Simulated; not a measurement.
Coupled-cluster diagnostics for SbH2(tBu) (C4H11Sb).

Geometry of the singlet (r2SCAN-D4/def2-SVP):

```xyz
16

C     0.1204    0.0165    0.0490
C     0.3263   -0.0648    1.5623
C     1.2404   -0.7254   -0.6820
C    -1.2405   -0.5578   -0.3363
Sb    0.2707    2.1748   -0.5278
H    -0.3580    1.8887   -2.1036
H    -1.3057    2.5371    0.0581
H     0.2927   -1.1218    1.8888
H     1.3026    0.3430    1.8726
H    -0.4606    0.4737    2.1161
H     2.2379   -0.3318   -0.4254
H     1.1236   -0.6736   -1.7771
H     1.2269   -1.7956   -0.4002
H    -1.4202   -0.5006   -1.4215
H    -2.0669   -0.0368    0.1724
H    -1.2897   -1.6257   -0.0455
```

In the def2 sets Sb takes a core potential; there is no spin–orbit coupling. Correlated methods freeze 8 core orbitals; core or outer-core shells of Sb are correlated, in sets that lack core-valence functions. Another isomer (singlet) lies 0.35 eV lower at PBE0-D4/def2-TZVP; other spin states weren't run for this one.

Question: Estimate the CCSD(T) correlation energy, the shares of MP2 and (T), T1 and the reference's ⟨S²⟩ for: charge 0, singlet, own geometry in def2-SVP; and the rough time on 4 threads of Arm Neoverse V2 on a shared host.

Answer: 
```csv
state,basis,correlation (eV),MP2 share (%),(T) share (%),T1,⟨S²⟩ (pure),wall time
"charge 0, singlet, own geometry",def2-SVP,-22.186,88.0,3.1,0.009,0.00 (0.00),28 s
```
Customary marks for T1 are 0.02 (closed shells), 0.045 (open shells) and about 0.05 (3d metals). T1 stays under 0.02 throughout.
